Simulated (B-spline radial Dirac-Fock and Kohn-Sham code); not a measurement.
# Energy-loss ionisation edge N2 of No

System: neutral nobelium, configuration [Rn] 5f14 7s2. Calculated with a B-spline atomic structure program, using the first Born approximation with generalised oscillator strengths from a Dirac-Hartree-Slater potential (longitudinal and transverse terms; continuum final states only, so no white lines or fine structure). The edge is taken at 1875.6 eV (orbital energy of the model).

Input of the calculation (task.json; shells as n, l, electrons):

```json
{"items": [{
  "Z": 102,
  "q": 0,
  "cfg": [[1, 0, 2], [2, 0, 2], [2, 1, 6], [3, 0, 2], [3, 1, 6], [3, 2, 10], [4, 0, 2], [4, 1, 6], [4, 2, 10], [4, 3, 14], [5, 0, 2], [5, 1, 6], [5, 2, 10], [5, 3, 14], [6, 0, 2], [6, 1, 6], [7, 0, 2]],
  "A": 259,
  "rrms": 5.8989,
  "do": "eels",
  "beams": [[60, 20], [80, 10], [80, 50], [80, 100], [100, 5], [100, 10], [120, 5], [200, 5], [200, 20], [300, 5], [300, 10], [300, 20], [300, 50], [300, 100]]
}]}
```

Launch: `python xray2_run.py task.json out`

Partial cross sections σ(β, Δ) in barn, integrated over a window Δ above the edge and up to the collection semi-angle β, for parallel illumination:

```
E₀ (kV)  β (mrad)  Δ = 25 eV  Δ = 50 eV  Δ = 100 eV  Δ = 200 eV  Δ = 300 eV
     60        20       1.94       3.83        7.47        14.2        20.2
     80        10      0.824       1.61        3.11        5.83        8.22
     80        50       5.17       10.5        21.0        42.0        61.5
     80       100       9.09       18.2        36.9        79.1         121
    100         5      0.302      0.587        1.13        2.09        2.94
    100        10          ?          ?           ?           ?           ?
    120         5      0.360      0.698        1.34        2.49        3.49
    200         5      0.579       1.12        2.16        4.03        5.67
    200        20       2.55       5.08        10.0        19.4        28.1
    300         5      0.823       1.60        3.08        5.79        8.21
    300        10       1.65       3.24        6.32        12.1        17.3
    300        20       2.67       5.34        10.6        20.8        30.2
    300        50       4.81       9.60        19.3        41.0        62.2
    300       100       6.27       12.5        25.4        55.5        86.0
```

Problem. Give the row for 100 kV and 10 mrad.

Solution. 0.964 b for 25 eV, 1.88 b for 50 eV, 3.63 b for 100 eV, 6.83 b for 200 eV, 9.65 b for 300 eV.
